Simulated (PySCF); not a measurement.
A series of related molecules.

All values: B3LYP/def2-SVPD (PySCF) at PBE0-D3(BJ)/def2-SVP geometries, gas phase, one conformer each. Core orbitals are frozen in the response; Δα² is half the sum of the squared differences of the principal polarisabilities. Atoms past krypton carry effective core potentials. Dipoles and anisotropies that the point group forbids are given as zero.

Problem. Rank by vertical ionisation energy (ΔSCF), highest first.
A. `[H][Zr]([H])([H])[H]`
B. `[I][Zr]([I])([I])[I]`
C. `[F][Zr]([F])([F])[F]`

Solution. C (14.56 eV), A (10.71 eV), B (9.32 eV).

Problem. Rank by HOMO–LUMO gap, lowest first.
A. `[H][Zr]([H])([H])[H]`
B. `[I][Zr]([I])([I])[I]`
C. `[CH3][Zr]([CH3])([CH3])[CH3]`
D. `S=C=[N][Zr]([N]=C=S)([N]=C=S)[N]=C=S`
E. `[F][Zr]([F])([F])[F]`

Solution. D (4.34 eV), B (4.46 eV), A (5.60 eV), C (6.21 eV), E (10.31 eV).

All values together:

| SMILES | formula | μ (D) | HOMO (eV) | LUMO (eV) | α (Å³) | Δα (Å³) | electrons | α per electron (Å³) | ΔSCF removal energy (eV) |
| --- | --- | --- | --- | --- | --- | --- | --- | --- | --- |
| [CH3][Zr]([CH3])([CH3])[CH3] | C4H12Zr | 0.01 | -7.20 | -0.99 | 15.19 | 0.02 | 76 | 0.200 | – |
| [I][Zr]([I])([I])[I] | ZrI4 | 0.00 | -7.64 | -3.18 | 28.80 | 0.00 | 252 | 0.114 | 9.32 |
| [H][Zr]([H])([H])[H] | ZrH4 | 0.00 | -8.31 | -2.70 | 7.94 | 0.00 | 44 | 0.181 | 10.71 |
| [F][Zr]([F])([F])[F] | ZrF4 | 0.00 | -12.04 | -1.74 | 5.25 | 0.00 | 76 | 0.069 | 14.56 |
| S=C=[N][Zr]([N]=C=S)([N]=C=S)[N]=C=S | C4N4S4Zr | 0.00 | -7.63 | -3.30 | 40.14 | 0.58 | 156 | 0.257 | – |

A dash marks a removal energy that wasn't run or isn't settled.

Time and hardware: 5 timed runs behind this (TDDFT B3LYP/def2-SVPD; inputs of 5 to 17 atoms) needed 5.4 s to 7.5 min of wall time each (median 97 s), on one thread of various AMD EPYC and Intel Xeon processors (where recorded). Some hosts were shared, so the times are rough.
